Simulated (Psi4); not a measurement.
pyrrole (C4H5N), singlet, geometry from GFN2-xTB.

Psi4 was given this input:
```
memory 2 GB

molecule {
0 1
H     0.02331855   -0.00569419    2.12133513
N     0.01225989   -0.00299376    1.11530690
C    -0.00104268    1.10746771    0.33287593
C     0.00829435   -1.10923850    0.32682311
C    -0.01369937    0.70723215   -0.97433836
C    -0.00776355   -0.70199109   -0.97818631
H    -0.00054049    2.09153871    0.75876769
H     0.01709616   -2.09558146    0.74733455
H    -0.02586159    1.34596924   -1.83515419
H    -0.01456440   -1.33609757   -1.84247771
}

set {
  basis cc-pvtz
}

energy('r2scan')
print_variables()
```

Q: What is the computed nuclear repulsion energy (R2SCAN/cc-pVTZ (Psi4))?

A: 162.3121 Eh

Q: Predict the dipole moment from R2SCAN/cc-pVTZ.

A: 1.94 D

Q: Estimate the number of basis functions that R2SCAN/cc-pVTZ returns for this input.

A: 220

Q: What is the computed total energy (R2SCAN/cc-pVTZ)?

A: -210.1228 Eh
